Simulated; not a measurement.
An input meant for Hf(C7H7)(C5H4Me) (C₁₃H₁₄Hf) (charge 0, singlet; with a point charge).

```yaml
crystal:
  periodic: [false, false, false]
  atoms:
    - {symbol: Hf, position_ang: [0.052490, 0.439730, 0.225804]}
    - {symbol: C, position_ang: [-1.384385, -0.515937, 1.790259]}
    - {symbol: C, position_ang: [-0.179572, -1.305373, 1.743749]}
    - {symbol: C, position_ang: [1.189483, -0.857945, 1.790448]}
    - {symbol: C, position_ang: [1.691400, 0.488478, 1.890992]}
    - {symbol: C, position_ang: [0.948694, 1.720343, 1.970192]}
    - {symbol: C, position_ang: [-0.478698, 1.909952, 1.970228]}
    - {symbol: C, position_ang: [-1.517289, 0.914763, 1.891084]}
    - {symbol: H, position_ang: [-2.321921, -1.071729, 1.642031]}
    - {symbol: H, position_ang: [-0.322460, -2.380869, 1.561810]}
    - {symbol: H, position_ang: [1.949398, -1.639228, 1.642092]}
    - {symbol: H, position_ang: [2.782956, 0.596393, 1.810922]}
    - {symbol: H, position_ang: [1.550724, 2.640765, 1.945797]}
    - {symbol: H, position_ang: [-0.819528, 2.955640, 1.945740]}
    - {symbol: H, position_ang: [-2.542790, 1.304009, 1.811113]}
    - {symbol: C, position_ang: [-0.102544, -0.869144, -1.923448]}
    - {symbol: C, position_ang: [-0.282200, -2.360384, -1.958466]}
    - {symbol: C, position_ang: [-1.145603, 0.115585, -1.948791]}
    - {symbol: C, position_ang: [-0.547521, 1.416142, -1.991809]}
    - {symbol: C, position_ang: [0.872319, 1.245166, -1.990166]}
    - {symbol: C, position_ang: [1.144511, -0.160176, -1.946009]}
    - {symbol: H, position_ang: [0.555077, -2.885889, -1.458662]}
    - {symbol: H, position_ang: [-0.323480, -2.726144, -3.007518]}
    - {symbol: H, position_ang: [-1.223066, -2.671467, -1.463455]}
    - {symbol: H, position_ang: [-2.222430, -0.099143, -1.948541]}
    - {symbol: H, position_ang: [-1.083999, 2.373181, -2.027660]}
    - {symbol: H, position_ang: [1.620748, 2.047470, -2.024479]}
    - {symbol: H, position_ang: [2.139674, -0.624189, -1.943248]}
basis:
  gaussian: {orbitals: def2-SVPD, point_charges: [{charge: 2.00, position_ang: [6.464, -0.348, 0.766]}]}
hamiltonian: {xc: {name: TPSS}}
scf: {lower_state_search: light}
output: {forces: true}
```

```sh
$ dft run in.yaml --threads 4 --pin off --events-out ev --progress --plain --max-ram 6963MiB
```

Output, abridged:

```
Error: YAML parse error: error: line 34 column 19: hamiltonian.xc: no functional is named "TPSS"; the names, which are not case-sensitive, are SVWN5, SPW92, PBE, PBE0, PBEsol, revPBE, revPBE0, RPBE, rPW86-PBE, HSE06, wPBEh, LC-wPBE, HISS, HF, BLYP, B3LYP, B3LYP5, BHLYP, CAM-B3LYP, r2SCAN, r2SCANh, r2SCAN0, r2SCAN50, B97, wB97, wB97X, wB97X-V, B97M-V, wB97M-V, B2PLYP, B2GP-PLYP, PBE0-DH, PBE-QIDH
32 | basis:
33 |   gaussian: {orbitals: def2-SVPD, point_charges: [{charge: 2.00, position_ang: [6.4…
34 | hamiltonian: {xc: {name: TPSS}}
35 | scf: {lower_state_search: light}
36 | output: {forces: true}
```

Q: Something in this input is off. What?

A: The method's name isn't one that the program takes here. The input was rejected before any iteration.

Run time: the calculation behind this (28 atoms in its input) lasted 0.05 s of wall time on 4 threads of Arm Neoverse V1. The host was shared, and the program was a development build.
